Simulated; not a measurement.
Results of a calculation; reference values are marked as such.
All-electron atom: Ar I in [Ar]. Level of theory: non-relativistic Kohn-Sham, LDA (Slater exchange, Perdew-Wang correlation), spin-polarised, spherical densities, point nucleus (a radial shooting solver on a logarithmic mesh with Libxc functionals).

Radial electron density D(r) = 4 pi r^2 rho(r):

```
   r/bohr * D(r) (the largest magnitude, 20.8, reaches the edge; | marks zero)
 0.008345 |      *
  0.01061 |         *
  0.01349 |             *
  0.01728 |                   *
  0.02197 |                           *
  0.02793 |                                   *
  0.03579 |                                            *
   0.0455 |                                                   *
  0.05784 |                                                      *
  0.07412 |                                                    *
  0.09423 |                                             *
   0.1198 |                                       *
   0.1535 |                                      *
   0.1951 |                                            *
   0.2481 |                                                    *
   0.3179 |                                                      *
   0.4041 |                                            *
   0.5179 |                          *
   0.6583 |              *
   0.8369 |           *
    1.072 |              *
    1.363 |              *
    1.733 |          *
    2.221 |     *
    2.823 | *
    3.589 |*
      4.6 *
    5.847 *
```

D(r) has 3 maxima, at r = 0.0592, 0.291, 1.22 bohr, and minima at 0.142, 0.798 bohr, inside which lie 2.17, 10.35 electrons.

Timing: the calculation behind this took 0.2 s on one thread (processor not recorded).
